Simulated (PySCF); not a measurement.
Cards and structures have been mixed up. Pair them.

Structures:
1. `OB(O)c1ccc(Br)cc1`
2. `C[NH][AlH2-][S+](C)C`
3. `CC1=CC=C(Cl)C=C1`
4. `[O]=[Cr](=[O])([Cl])[Cl]`
5. `O=C1CCO1`

Card P (geometry PBE0-D3(BJ)/def2-TZVP):
* Rotational constants A, B, C: 3.258, 1.940, 1.601 GHz
* Dipole moment (PBE0/pcSseg-2): 0.62 D
* Core binding energies (ΔSCF SCAN, pcX-3 on the ionised atom, pcseg-2 elsewhere, spin-free X2C, 2p3/2 from a spin–orbit splitting computed afterwards within the 2p shell): Cl2p3/2 206.4 (×2), O1s 538.8 (×2), Cl1s 2829.1 (×2) eV
* HOMO energy (PBE0/pcSseg-2): -9.85 eV
* Point group: C2v

Card Q (geometry PBE0-D3(BJ)/def2-TZVP):
- Rotational constants A, B, C: 12.592, 5.301, 3.917 GHz
- Static isotropic polarisability (CAM-B3LYP/aug-cc-pVTZ): 41.0 au
- Lowest triplet excitation (Tamm–Dancoff) (TDA CAM-B3LYP/aug-cc-pVTZ): 5.55 eV
- Isotropic shieldings of nuclei other than C and H, by class (GIAO PBE0/pcSseg-2): -94 (1 O), 37 (1 O) ppm
- Lowest singlet excitation (TDDFT CAM-B3LYP/aug-cc-pVTZ): 6.04 eV (205 nm, f = 0.001)
- Point group: Cs

Card R (geometry PBE0-D3(BJ)/def2-TZVP):
- Rotational constants A, B, C: 5.588, 0.976, 0.835 GHz
- 13C chemical shifts (computed TMS as zero) by class (GIAO B97-2/pcSseg-2): 144.5 (1 C), 143.5 (1 C), 136.8 (2 C), 135.7 (2 C), 23.7 (1 C) ppm
- Dipole moment (B97-2/pcSseg-2): 2.21 D
- Isotropic shieldings of nuclei other than C and H, by class (GIAO B97-2/pcSseg-2): 715 (1 Cl) ppm
- HOMO energy (B97-2/pcSseg-2): -6.65 eV

Card S (geometry PBE0-D3(BJ)/def2-SVP):
- Rotational constants A, B, C: 3.662, 0.353, 0.322 GHz
- Static isotropic polarisability (wB97X-D/def2-SVPD): 113.9 au
- Strongest line among the 10 lowest singlet transitions (TDDFT wB97X-D/def2-SVPD): S6/S7 at 6.78 eV (183 nm, f = 0.653 summed over these states)
- Lowest singlet excitation (TDDFT wB97X-D/def2-SVPD): 5.17 eV (240 nm, f = 0.003)
- Vertical ionisation energy (ΔSCF wB97X-D/def2-SVPD): 8.81 eV
- Lowest triplet excitation (Tamm–Dancoff) (TDA wB97X-D/def2-SVPD): 3.88 eV

Card T (geometry PBE0-D3(BJ)/def2-SVP):
- Rotational constants A, B, C: 3.527, 1.240, 1.032 GHz
- Static isotropic polarisability (wB97X-D/def2-SVPD): 98.7 au
- Vertical ionisation energy (ΔSCF wB97X-D/def2-SVPD): 8.00 eV
- Strongest line among the 10 lowest singlet transitions (TDDFT wB97X-D/def2-SVPD): S3 at 6.26 eV (198 nm, f = 0.058)
- 13C chemical shifts (computed TMS as zero) by class (GIAO PBE0/pcSseg-1): 35.3 (1 C), 21.4 (2 C) ppm

All species are isolated and taken at one optimised geometry, non-relativistic unless stated. Electronic properties by PySCF. NMR classes are plain means over equivalent atoms (diastereotopic ones count apart unless rotation or inversion swaps them), as if these changed places fast.

Task: Which card belongs to which structure?

Result: P = 4, Q = 5, R = 3, S = 1, T = 2. What ties each card to its structure:
- 1 (card S), C6H6BBrO2, monoisotopic mass 200.0 u, 10 heavy atoms: an asymmetric top with C = 0.322 GHz, the lowest such constant on the cards; polarisability 113.9 au for 98 electrons.
- 2 (card T), C3H12AlNS, monoisotopic mass 121.1 u, 6 heavy atoms: 3 C in 2 classes; the least shielded carbon (35.3 ppm) is an N-methyl carbon; an asymmetric top with C = 1.032 GHz; polarisability 98.7 au for 66 electrons.
- 3 (card R), C7H7Cl, monoisotopic mass 126.0 u, 8 heavy atoms: 7 C in 5 classes; the least shielded carbon (144.5 ppm) is an aromatic C–Cl carbon; an asymmetric top with C = 0.835 GHz; dipole 2.21 D.
- 4 (card P), Cl2CrO2, monoisotopic mass 153.9 u, 5 heavy atoms: core lines of Cl and O; point group C2v; an asymmetric top with C = 1.601 GHz; dipole 0.62 D.
- 5 (card Q), C3H4O2, monoisotopic mass 72.0 u, 5 heavy atoms: point group Cs; an asymmetric top with C = 3.917 GHz, the highest such constant on the cards; polarisability 41.0 au for 38 electrons.
The closed-shell solution of the metal species wasn't tested for stability.

Cost: 13 timed runs behind this (inputs of 5 to 18 atoms) needed 23 s to 3.2 min of wall time each (median 79 s), on 1 to 2 threads of various AMD EPYC and Intel Xeon processors (where recorded). Of these: PBE0/pcSseg-1 NMR shielding (18 atoms), 23 s on one thread; B97-2/pcSseg-2 NMR shielding (15 atoms), 35 s on 2 threads; PBE0/pcSseg-2 NMR shielding (2 runs, 5 to 9 atoms), 33 to 40 s each on 1 to 2 threads; TDDFT wB97X-D/def2-SVPD (2 runs, 16 to 18 atoms), 94 s to 1.9 min each on one thread; PBE0-D3(BJ)/def2-TZVP geometry optimisation (3 runs, 5 to 15 atoms), 1.9 to 2.5 min each on 1 to 2 threads; PBE0-D3(BJ)/def2-SVP geometry optimisation (2 runs, 16 to 18 atoms), 79 s to 3.2 min each on one thread. The times give a sense of scale, and aren't a controlled comparison. Some hosts were shared, so the times are rough.
